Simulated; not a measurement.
Values are calculated unless marked as measured or tabulated.
The zinc ion Zn3+, configuration [Ar] 3d9. Level of theory: Dirac Kohn-Sham, PBE, spin-unpolarised, spherical densities, point nucleus; open shells fill j = l - 1/2 first (a radial shooting solver on a logarithmic mesh with Libxc functionals).

Spin-orbit splittings of the eigenvalues, e(l+1/2) - e(l-1/2), with zeta = 2 splitting/(2l+1) and mean radii in bohr:

shell  occ.  splitting (eV)  zeta (eV)  <r> j=l-1/2  <r> j=l+1/2
2p        6           23.87      15.91       0.1959       0.1993
3p        6           3.110      2.073       0.6995       0.7097
3d        9          0.3952     0.1581       0.8175       0.8224

Cost: the run behind this took 0.13 s of wall time on one thread (processor not recorded).
